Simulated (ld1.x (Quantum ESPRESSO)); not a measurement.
curium PAW: all-electron and pseudo phase curves

| Item | Value |
| --- | --- |
| Element | Cm (Z = 96) |
| Generator | ld1.x (Quantum ESPRESSO) 7.5 |
| Type | PAW |
| Functional | PBEsol |
| Relativity | scalar-relativistic |
| Frozen core | [Xe] 4f14 5d10 |
| Valence charge | 18 |
| Reference configuration | 5f7 6s2 6p6 6d2 7s1 7p0 |
| Partial waves | 6s (bound): rcut 1.85, rcutus 2.20 bohr; 7s (bound): rcut 1.85, rcutus 2.20 bohr; 6p (bound): rcut 2.20, rcutus 3.00 bohr; 7p (bound, empty): rcut 2.20, rcutus 3.00 bohr; 6d (bound): rcut 1.85, rcutus 2.35 bohr; 6d channel at 0.85 Ry: rcut 1.85, rcutus 2.35 bohr; 5f (bound): rcut 1.15, rcutus 1.45 bohr; 5f channel at 0.9 Ry: rcut 1.15, rcutus 1.45 bohr |
| Local potential | all-electron potential smoothed inside 2.55 bohr (lloc = -2) |
| Core correction | Bessel-smoothed model core inside 0.85 bohr |
| Augmentation charge | BESSEL, radius 1.05 bohr |

The phase is arctan(r·u′/u) with u = r·R(r), unwrapped; energies in Ry, scanned from -6 to 5 Ry. A pole is an energy at which the radial function vanishes at the test radius. The pseudo phase is shifted by a multiple of π to meet the all-electron one at the reference energy, and phase errors are pseudo minus all-electron; the curves can meet again beyond the range given. Levels narrower than the energy grid can be missing from the lists of poles.

Problem. For each channel, where are the poles, and over which energies does the pseudopotential scatter like the atom?

Solution.

| channel | radius (bohr) | reference energy (Ry) | poles, all-electron | poles, pseudo | unbroken range about the reference energy with phases within 0.05 rad | phase error 1 Ry above the reference energy (rad) |
| --- | --- | --- | --- | --- | --- | --- |
| s | 3.25 | -0.32 | -4.05, 1.45 | -4.05, 1.45 | the whole range | +0.000 |
| p | 3.25 | -0.08 | -1.76, 3.02 | -1.76, 2.68 | below 3.3 | -0.035 |
| d | 3.25 | -0.12 | 0.56 | 0.56 | the whole range | +0.000 |
| f | 3.25 | -0.45 | -0.41, 3.20 | -0.41, 3.21 | the whole range | +0.000 |

Phases in the p channel:

```
E (Ry)  all-electron  pseudo
 -6.00         1.438   1.438
 -5.74         1.435   1.434
 -5.48         1.431   1.431
 -5.22         1.427   1.427
 -4.96         1.423   1.422
 -4.70         1.418   1.417
 -4.44         1.412   1.412
 -4.18         1.406   1.405
 -3.92         1.399   1.398
 -3.66         1.391   1.390
 -3.40         1.381   1.380
 -3.14         1.368   1.367
 -2.88         1.352   1.351
 -2.62         1.328   1.327
 -2.36         1.283   1.282
 -2.10         1.129   1.127
 -1.84        -1.394  -1.393
 -1.58        -1.695  -1.695
 -1.32        -1.762  -1.762
 -1.06        -1.806  -1.806
 -0.80        -1.849  -1.850
 -0.54        -1.901  -1.901
 -0.28        -1.972  -1.972
 -0.02        -2.082  -2.082
  0.24        -2.278  -2.280
  0.50        -2.683  -2.694
  0.76        -3.409  -3.441
  1.02        -4.007  -4.040
  1.28        -4.297  -4.324
  1.54        -4.445  -4.470
  1.80        -4.533  -4.558
  2.06        -4.592  -4.617
  2.32        -4.635  -4.662
  2.58        -4.668  -4.699
  2.84        -4.696  -4.732
  3.10        -4.720  -4.763
  3.36        -4.742  -4.796
  3.62        -4.763  -4.834
  3.88        -4.784  -4.881
  4.14        -4.807  -4.949
  4.40        -4.832  -5.064
  4.66        -4.863  -5.310
  4.92        -4.901  -6.006
```

Cost: the calculation behind this took 2.6 s of wall time on one thread (processor not recorded).
